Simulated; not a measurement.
The numbers below are computed, except where a source is named.
Cn, configuration [Rn] 5f14 6d10 7s2 (a chosen configuration; the ground configuration is not known). Code: a radial shooting solver on a logarithmic mesh with Libxc functionals. Model: scalar-relativistic Kohn-Sham, PBE, spin-unpolarised, spherical densities, finite nucleus; Fermi nuclear charge, rms radius 6.07 fm (estimated from 0.836 A^(1/3) + 0.57 fm).

Radial electron density D(r) = 4 pi r^2 rho(r):

```
   r/bohr * D(r) (the largest magnitude, 235, reaches the edge; | marks zero)
 0.001141 |                 *
 0.001328 |                    *
 0.001546 |                       *
 0.001814 |                          *
 0.002112 |                             *
 0.002478 |                                *
 0.002885 |                                   *
 0.003386 |                                     *
 0.003941 |                                       *
 0.004588 |                                        *
 0.005385 |                                         *
 0.006268 |                                        *
 0.007356 |                                      *
 0.008564 |                                     *
  0.01005 |                                   *
   0.0117 |                                  *
  0.01362 |                                  *
  0.01598 |                                     *
  0.01861 |                                         *
  0.02184 |                                              *
  0.02542 |                                                   *
  0.02983 |                                                      *
  0.03473 |                                                     *
  0.04043 |                                                 *
  0.04744 |                                             *
  0.05523 |                                          *
  0.06481 |                                             *
  0.07546 |                                                  *
  0.08855 |                                                      *
   0.1031 |                                                    *
     0.12 |                                            *
   0.1408 |                                     *
   0.1639 |                                     *
   0.1924 |                                        *
    0.224 |                                         *
   0.2628 |                                   *
    0.306 |                         *
   0.3562 |                  *
    0.418 |                *
   0.4866 |                 *
   0.5711 |                *
   0.6648 |            *
   0.7802 |         *
   0.9083 |      *
    1.057 |     *
    1.241 |   *
    1.445 |  *
    1.695 | *
    1.973 | *
    2.316 |*
    2.696 |*
    3.139 *
    3.683 *
    4.288 *
    5.032 *
    5.858 *
    6.874 *
    8.003 *
```

D(r) has 5 maxima, at r = 0.00521, 0.0310, 0.0907, 0.213, 0.491 bohr, and minima at 0.0122, 0.0552, 0.155, 0.405 bohr, inside which lie 1.77, 10.50, 30.36, 62.78 electrons.

The calculation behind this took 0.25 s on one thread (processor not recorded).
